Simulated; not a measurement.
Someone proposes this structure and relaxes it. C2H7NSi, drawn as C=[SiH]NC; pre-relaxed with PBE/def2-TZVP. The geometry shown is the pre-relaxed one.

```xyz
11

Si     0.9245    -0.1768     0.7999
N     -0.7102    -0.5913     0.5329
C     -1.5249    -0.1638    -0.6008
C      1.8882     0.8078    -0.2108
H      1.3892    -0.8102     2.0615
H     -1.1794    -1.1856     1.2064
H     -2.5372    -0.5795    -0.5152
H     -1.1003    -0.5070    -1.5584
H     -1.6148     0.9340    -0.6453
H      2.9249     1.0037     0.0644
H      1.5399     1.2688    -1.1345
```
Charge 0, spin multiplicity 1.

Q: Does this structure survive relaxation with frozen-core MP2/def2-TZVP, restricted, and what comes out?

A: After 7 energy evaluations the energy has fallen by 1.41 kJ/mol and the intended bonds are there. The end point (Cs): first-order saddle, 188i cm⁻¹. The lowest imaginary mode moves mainly H6, H7, H9, H8. The symmetry of the start probably held the run here.
Followed downhill from there, the structure relaxes by a further 2.41 kJ/mol and now the bonds are those of the previous point (now against before: another conformation, H–C–N–Si torsions 13/107/132° against 60/180°). The end point (C1): minimum.

Final geometry:
```xyz
11

Si     0.9176    -0.1930     0.7736
N     -0.6764    -0.6857     0.4747
C     -1.5086    -0.2160    -0.6234
C      1.8254     0.9227    -0.1342
H      1.4227    -0.8831     1.9703
H     -1.0816    -1.4218     1.0331
H     -2.4963     0.0825    -0.2672
H     -1.6299    -0.9749    -1.4000
H     -1.0421     0.6579    -1.0775
H      2.8271     1.1640     0.2032
H      1.4842     1.4299    -1.0269
```

Another start of this set ends 100.5 kJ/mol lower at this level (C=C[SiH2]N; C1). Bonds are judged by distance (1.2 times the sum of covalent radii, 1.32 for bridging hydrogen, 1.5 where pieces are held stiffly; atoms across a flat four-ring of two O, N, S or halogen bridges, and doubly bridged s-block atoms, are not joined).
